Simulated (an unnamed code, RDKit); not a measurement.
System: difluoro(dimethyl)germane, C2H6F2Ge (charge 0, singlet). SMILES: [CH3][Ge]([CH3])([F])[F]

Atoms: C1, Ge2, C3, F4, F5, H6, H7, H8, H9, H10, H11. Bonds: C1-Ge2, C1-H6, C1-H7, C1-H8, Ge2-C3, Ge2-F4, Ge2-F5, C3-H9, C3-H10, C3-H11.

Optimised bond lengths (Å) and angles (degrees) at several levels: UFF with RDKit; B3LYP-D3(BJ)/def2-TZVP with the unnamed code; wB97X-V/def2-TZVP with the unnamed code.

```tsv
coordinate	UFF	B3LYP-D3(BJ)/def2-TZVP	wB97X-V/def2-TZVP
C1-Ge2	1.944	1.938	[?]
C1-H6	1.109	1.089	[?]
Ge2-C3	1.944	1.938	[?]
Ge2-F4	1.756	1.748	[?]
Ge2-C1-H6	109.4	110.0	[?]
Ge2-C1-H7	109.5	108.9	[?]
```

### Question
What belongs in the gaps?

### Answer

- C1-Ge2, wB97X-V/def2-TZVP: 1.925
- C1-H6, wB97X-V/def2-TZVP: 1.092
- Ge2-C3, wB97X-V/def2-TZVP: 1.925
- Ge2-F4, wB97X-V/def2-TZVP: 1.738
- Ge2-C1-H6, wB97X-V/def2-TZVP: 110.4
- Ge2-C1-H7, wB97X-V/def2-TZVP: 109.0
